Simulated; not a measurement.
Lu3+, 68 electrons, occupied as [Xe] 4f13 5d1 (not the ground configuration). Calculated with a radial shooting solver on a logarithmic mesh with Libxc functionals: Dirac Kohn-Sham, PBE, spin-unpolarised, spherical densities, finite nucleus; open shells fill j = l - 1/2 first; Fermi nuclear charge, rms radius 5.37 fm.

Unscreened Slater integrals over Kohn-Sham orbitals (cm^-1). Large and small components are both included. Empty in this configuration: 5d5/2.

F0(5d3/2,5d3/2): 102820
F2(5d3/2,5d3/2): 53638
F0(5d3/2,4f7/2): 131760
F2(5d3/2,4f7/2): 31839
G3(5d3/2,4f7/2): 11767
G5(5d3/2,4f7/2): 8969.9
F0(5d3/2,4f5/2): 131980
F2(5d3/2,4f5/2): 31348
G1(5d3/2,4f5/2): 13833
G3(5d3/2,4f5/2): 11372
F0(5d3/2,5p3/2): 117920
F2(5d3/2,5p3/2): 57888
G1(5d3/2,5p3/2): 69459
G3(5d3/2,5p3/2): 42755
F0(5d3/2,5d5/2): 101610
F2(5d3/2,5d5/2): 53005
G2(5d3/2,5d5/2): 52968
G4(5d3/2,5d5/2): 34934
F0(4f7/2,4f7/2): 294620
F2(4f7/2,4f7/2): 139640
F4(4f7/2,4f7/2): 87533
F6(4f7/2,4f7/2): 62952
F0(4f7/2,4f5/2): 296980
F2(4f7/2,4f5/2): 140850
F4(4f7/2,4f5/2): 88309
G2(4f7/2,4f5/2): 140390
G4(4f7/2,4f5/2): 88038
G6(4f7/2,4f5/2): 63324
F0(4f7/2,5p3/2): 175000
F2(4f7/2,5p3/2): 56842
G2(4f7/2,5p3/2): 27280
G4(4f7/2,5p3/2): 21430
F0(4f7/2,5d5/2): 128950
F2(4f7/2,5d5/2): 30381
F4(4f7/2,5d5/2): 14504
G1(4f7/2,5d5/2): 13380
G3(4f7/2,5d5/2): 11002
G5(4f7/2,5d5/2): 8410.9
F0(4f5/2,4f5/2): 299390
F2(4f5/2,4f5/2): 142100
F4(4f5/2,4f5/2): 89121
F0(4f5/2,5p3/2): 175490
F2(4f5/2,5p3/2): 56252
G2(4f5/2,5p3/2): 26440
G4(4f5/2,5p3/2): 20872
F0(4f5/2,5d5/2): 129170
F2(4f5/2,5d5/2): 29904
F4(4f5/2,5d5/2): 14169
G1(4f5/2,5d5/2): 12772
G3(4f5/2,5d5/2): 10610
G5(4f5/2,5d5/2): 8134.6
F0(5p3/2,5p3/2): 143980
F2(5p3/2,5p3/2): 77675
F0(5p3/2,5d5/2): 115980
F2(5p3/2,5d5/2): 56234
G1(5p3/2,5d5/2): 66462
G3(5p3/2,5d5/2): 40929
F0(5d5/2,5d5/2): 100450
F2(5d5/2,5d5/2): 52445
F4(5d5/2,5d5/2): 34589

Cost: the calculation behind this took 0.16 s of wall time on one thread (processor not recorded).
